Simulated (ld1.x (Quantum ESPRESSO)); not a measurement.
## Scattering properties, TM potential for Th

thorium, norm-conserving Troullier–Martins (Kleinman–Bylander form), made with ld1.x (Quantum ESPRESSO) 7.5 (LDA (PZ), scalar-relativistic). Core [Xe] 4f14 5d10, reference 5f0 6s2 6p6 6d2 7s1 7p1. Waves: 6p (bound): rc 1.80 bohr; 6d (bound): rc 2.80 bohr; 5f (bound, empty): rc 0.40 bohr; 6s (bound): rc 2.50 bohr. Local part: the s channel. Core correction: a·sin(br)/r model core, default radius (core density twice the valence density).

Occupied shells without a wave of their own: 7p, 7s. They enter only through the test configuration that unscreens the potential, and ld1.x also counts them in the model core charge.

The phase is arctan(r·u′/u) with u = r·R(r), unwrapped; energies in Ry, scanned from -5 to 5 Ry. A pole is an energy at which the radial function vanishes at the test radius. The pseudo phase is shifted by a multiple of π to meet the all-electron one at the reference energy, and phase errors are pseudo minus all-electron; the curves can meet again beyond the range given. Levels narrower than the energy grid can be missing from the lists of poles.

| channel | radius (bohr) | reference energy (Ry) | poles, all-electron | poles, pseudo | unbroken range about the reference energy with phases within 0.05 rad | phase error 1 Ry above the reference energy (rad) |
| --- | --- | --- | --- | --- | --- | --- |
| s | 3.06 | -3.49 | -3.42, 2.44 | -3.28, 0.91 | not even at the reference energy | -3.137 |
| p | 3.06 | -1.82 | -1.56, 4.18 | -1.42, 3.23 | not even at the reference energy | +0.017 |
| d | 3.06 | -0.31 | 0.73 | 0.84 | not even at the reference energy | +0.030 |
| f | 3.06 | -0.39 | -0.25, 3.79 | -0.11, 3.63 | not even at the reference energy | -3.122 |

A Bessel basis up to 400 Ry misses an occupied level by 0.09 Ry, so cutoffs and ghosts were not judged. The potential misses its own reference levels by up to 1.9 eV, so it is not fit for use. ld1.x takes every shell without a wave as core, so the model core holds the 7p, 7s electrons as well and exchange and correlation see them twice. This cancels in the reference configuration, but the file is broken for other ones, and its errors say nothing about a proper core correction. The 5f radius (0.40 bohr) lies inside the outermost node of the all-electron wave (0.46 bohr), which a nodeless pseudo-wave cannot match soundly.

Phases in the p channel:

| E (Ry) | all-electron | pseudo |
| --- | --- | --- |
| -5.00 | 1.404 | 1.407 |
| -4.74 | 1.397 | 1.400 |
| -4.48 | 1.390 | 1.393 |
| -4.22 | 1.382 | 1.385 |
| -3.96 | 1.371 | 1.376 |
| -3.70 | 1.359 | 1.365 |
| -3.44 | 1.343 | 1.351 |
| -3.18 | 1.323 | 1.333 |
| -2.92 | 1.293 | 1.308 |
| -2.66 | 1.244 | 1.271 |
| -2.40 | 1.143 | 1.204 |
| -2.14 | 0.765 | 1.035 |
| -1.88 | -1.080 | 0.004 |
| -1.62 | -1.532 | -1.385 |
| -1.36 | -1.649 | -1.599 |
| -1.10 | -1.710 | -1.684 |
| -0.84 | -1.757 | -1.739 |
| -0.58 | -1.800 | -1.787 |
| -0.32 | -1.847 | -1.838 |
| -0.06 | -1.905 | -1.901 |
| 0.20 | -1.984 | -1.990 |
| 0.46 | -2.106 | -2.136 |
| 0.72 | -2.316 | -2.422 |
| 0.98 | -2.723 | -3.030 |
| 1.24 | -3.385 | -3.789 |
| 1.50 | -3.935 | -4.203 |
| 1.76 | -4.226 | -4.398 |
| 2.02 | -4.382 | -4.506 |
| 2.28 | -4.476 | -4.576 |
| 2.54 | -4.539 | -4.625 |
| 2.80 | -4.584 | -4.663 |
| 3.06 | -4.619 | -4.694 |
| 3.32 | -4.646 | -4.721 |
| 3.58 | -4.669 | -4.746 |
| 3.84 | -4.689 | -4.771 |
| 4.10 | -4.707 | -4.798 |
| 4.36 | -4.724 | -4.827 |
| 4.62 | -4.739 | -4.861 |
| 4.88 | -4.755 | -4.906 |

The run behind this took 9.1 s of wall time on one thread (processor not recorded).
